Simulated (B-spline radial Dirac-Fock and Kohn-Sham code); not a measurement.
**Electron momentum distribution of Fm²¹⁺: Compton profiles**

System: Fm²¹⁺, 1s2 2s2 2p6 3s2 3p6 3d10 4s2 4p6 4d10 4f14 5s2 5p6 5d10 6s1.

Input file task.json (cfg lists n, l and occupation; rrms is the nuclear radius in fm):

```json
{"items": [{
  "Z": 100,
  "q": 21,
  "cfg": [[1, 0, 2], [2, 0, 2], [2, 1, 6], [3, 0, 2], [3, 1, 6], [3, 2, 10], [4, 0, 2], [4, 1, 6], [4, 2, 10], [4, 3, 14], [5, 0, 2], [5, 1, 6], [5, 2, 10], [6, 0, 1]],
  "A": 257,
  "rrms": 5.8852,
  "do": ["scatter"],
  "s": [0.0, 0.05, 0.1, 0.15, 0.2, 0.25, 0.3, 0.35, 0.4, 0.45, 0.5, 0.6, 0.7, 0.8, 0.9, 1.0, 1.1, 1.2, 1.4, 1.6, 1.8, 2.0, 2.5, 3.0, 3.5, 4.0, 5.0, 6.0],
  "pz": [0, 0.1, 0.2, 0.3, 0.4, 0.5, 0.6, 0.8, 1.0, 1.2, 1.4, 1.6, 1.8, 2.0, 2.5, 3.0, 4.0, 5.0, 7.0, 10.0, 15.0, 20.0, 30.0, 40.0, 60.0, 100.0],
  "hv_scatter": [2000, 5000, 8047.8, 10000, 17479.3, 50000, 100000, 1000000]
}]}
```

Launch: `python xray_run.py task.json out`

These are calculated numbers from a radial atomic solver; the model is the impulse approximation on configuration-average Dirac-Fock orbitals. pz is in atomic units of momentum; subshell profiles are per electron, for a selection of subshells; open shells are spread over both j values by their weights.

| pz | J total | J 3p3/2 | J 4p1/2 | J 5d3/2 | J 6s1/2 |
| --- | --- | --- | --- | --- | --- |
| 0 | 4.941 | 0.0341 | 0.0623 | 0.108 | 0.314 |
| 0.2 | 4.929 | 0.0341 | 0.0623 | 0.108 | 0.306 |
| 0.3 | 4.915 | 0.0341 | 0.0623 | 0.108 | 0.296 |
| 0.4 | 4.896 | 0.0341 | 0.0623 | 0.108 | 0.284 |
| 0.5 | 4.872 | 0.0341 | 0.0623 | 0.108 | 0.268 |
| 0.6 | 4.844 | 0.0341 | 0.0623 | 0.108 | 0.250 |
| 0.8 | 4.777 | 0.0341 | 0.0623 | 0.108 | 0.210 |
| 1 | 4.700 | 0.0341 | 0.0623 | 0.108 | 0.169 |
| 1.2 | 4.617 | 0.0341 | 0.0622 | 0.108 | 0.132 |
| 1.4 | 4.531 | 0.0341 | 0.0621 | 0.108 | 0.101 |
| 1.6 | 4.441 | 0.0341 | 0.0620 | 0.107 | 0.0775 |
| 1.8 | 4.348 | 0.0341 | 0.0618 | 0.106 | 0.0624 |
| 2 | 4.249 | 0.0341 | 0.0616 | 0.104 | 0.0541 |
| 2.5 | 3.971 | 0.0340 | 0.0607 | 0.0978 | 0.0495 |
| 3 | 3.644 | 0.0339 | 0.0592 | 0.0866 | 0.0474 |
| 4 | 2.947 | 0.0336 | 0.0543 | 0.0557 | 0.0255 |
| 5 | 2.407 | 0.0330 | 0.0468 | 0.0279 | 0.0103 |
| 7 | 1.814 | 0.0305 | 0.0285 | 0.00724 | 0.00766 |
| 10 | 1.205 | 0.0240 | 0.00948 | 0.00581 | 0.00173 |
| 15 | 0.6074 | 0.0114 | 0.00455 | 0.00127 | 0.000937 |
| 20 | 0.3525 | 0.00403 | 0.00349 | 0.000485 | 0.000255 |
| 30 | 0.1463 | 0.00150 | 0.000580 | 0.000337 | 0.000101 |
| 40 | 0.07174 | 0.00134 | 0.000257 | 0.000121 | 4.71e-05 |
| 60 | 0.02395 | 0.000481 | 0.000182 | 1.28e-05 | 4.30e-06 |
| 100 | 0.005964 | 4.30e-05 | 3.44e-05 | < 1e-6 | 2.65e-06 |

J(0) = 4.941. The 5d5/2 subshell gives the largest part, 14 %.

Mean momentum ⟨p⟩ by subshell (a.u.): 1s1/2 132, 2s1/2 46.8, 2p1/2 60.3, 2p3/2 45.6, 3s1/2 22.8, 3p1/2 27.1, 3p3/2 22.7, 3d3/2 27.3, 3d5/2 26.0, 4s1/2 12.3, 4p1/2 13.9, 4p3/2 12.1, 4d3/2 13.7, 4d5/2 13.2, 4f5/2 14.6, 4f7/2 14.4, 5s1/2 6.58, 5p1/2 7.13, 5p3/2 6.40, 5d3/2 6.81, 5d5/2 6.61, 6s1/2 4.06.
